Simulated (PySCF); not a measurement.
Substituent effects on chemical shifts

Parent skeleton `[BH:1]1[NH:2][BH:3][NH:4][BH:5][NH:6]1`; one hydrogen on atom 2 is replaced by X. Hydrogens on one atom are averaged.

[PySCF 2.14.0 with density-fitted response routines: PBE0-D3(BJ)/def2-SVP geometry; PBE0/pcSseg-1 with gauge-including orbitals; non-relativistic Hamiltonian; a single conformation; rapidly exchanging positions averaged; in vacuum]

δ = σ(ref) − σ, references computed at the same level: 11B (100.73 ppm) vs BF3·OEt2; 15N (265.67 ppm) vs NH3; 1H (31.27 ppm) vs TMS.

Parent (X = H): B1/B3 27.5, N2 145.8, N4/N6 145.8, B5 27.5, H(B1)/H(B3) 4.77, H(B5) 4.77 ppm. Effects are Δδ = δ(X) − δ(H), positive for deshielding.

Question: Give Δδ (ppm) for X = CHO, BMe2, cPr, allyl.

Answer: 
```csv
X,SMILES,B1/B3,N2,N4/N6,B5,H(B1)/H(B3),H(B5)
CHO,O=CN1BNBNB1,+2.8,+64.1,+1.0,+1.4,+0.52,+0.05
BMe2,CB(C)N1BNBNB1,+3.3,+47.6,+3.0,+0.6,+0.44,+0.02
cPr,B1NBN(C2CC2)BN1,+3.0,+21.2,+0.2,-0.3,+0.21,-0.07
allyl,C=CCN1BNBNB1,+2.6,+6.9,-0.5,-0.3,-0.10,+0.02
```

Question: Which position responds most, and to which substituents?

Answer: N2: from +6.9 ppm with allyl to +64.1 ppm with CHO.

Experimental scales use liquid or dissolved standards, which lie at an offset from isolated NH3 (liquid NH3: subtract about 20 ppm). Unscaled 15N shifts of sp2 nitrogen come out 20 to 40 ppm too high even then.

Cost: 5 timed runs behind this (PBE0/pcSseg-1 NMR shielding; inputs of 12 to 20 atoms) took 9.4 s to 1.9 min of wall time each (median 45 s), on one thread of various Arm Neoverse and Intel Xeon processors. The hosts were shared, so the times are rough.
